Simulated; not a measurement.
Pu LXXV, configuration [Ar] 3d2 (the NIST ground configuration). Method: scalar-relativistic Kohn-Sham, SOGGA, spin-polarised, spherical densities, finite nucleus; open shells are filled with parallel spins first (spin-orbit coupling, left out, can overturn this in heavy ions); Fermi nuclear charge, rms radius 5.8948 fm; computed with a radial shooting solver on a logarithmic mesh with Libxc functionals.

Normalised radial functions P(r) = r R(r), r in bohr:

```
   r/bohr * 3p down (the largest magnitude, 2.92, reaches the edge; | marks zero)
0.0007593                             *
 0.001071                             *
 0.001523                             *
 0.002148                             |*
 0.003055                             |*
 0.004343                             | *
 0.006127                             |   *
 0.008711                             |     *
  0.01239                             |        *
  0.01747                             |            *
  0.02484                             |               *
  0.03505                             |               *
  0.04983                             |        *
  0.07085                      *      |
  0.09995      *                      |
   0.1421  *                          |
   0.2021             *               |
    0.285                        *    |
   0.4053                            *|
   0.5717                             *
   0.8129                             *
```

3p down: eigenvalue -10094.3 eV, 1 radial node at r = 0.0619 bohr, <r> = 0.139 bohr, 90 % of the charge inside 0.206 bohr.

The run behind this took 0.14 s of wall time on one thread (processor not recorded).
